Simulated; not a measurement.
All-electron atom: Dy2+ in [Kr] 4d10 4f10 5s2 5p5 5d1 (not the ground configuration). Method: Dirac Kohn-Sham, LDA (Slater exchange, Perdew-Wang correlation), spin-unpolarised, spherical densities, point nucleus; open shells are shared between the two j in proportion to 2j + 1; computed with a radial shooting solver on a logarithmic mesh with Libxc functionals.

Spin-orbit splittings of the eigenvalues, e(l+1/2) - e(l-1/2), with zeta = 2 splitting/(2l+1) and mean radii in bohr:

shell,occ.,splitting (eV),zeta (eV),<r> j=l-1/2,<r> j=l+1/2
2p,6,799.4,532.9,0.07440,0.08145
3p,6,165.9,110.6,0.2239,0.2373
3d,10,36.27,14.51,0.2097,0.2139
4p,6,37.24,24.83,0.5406,0.5716
4d,10,6.739,2.696,0.6041,0.6151
4f,10,0.8938,0.2554,0.8429,0.8587
5p,5,4.925,3.283,1.449,1.549
5d,1,0.3773,0.1509,2.326,2.377

Timing: the calculation behind this took 0.19 s of wall time on one thread (processor not recorded).
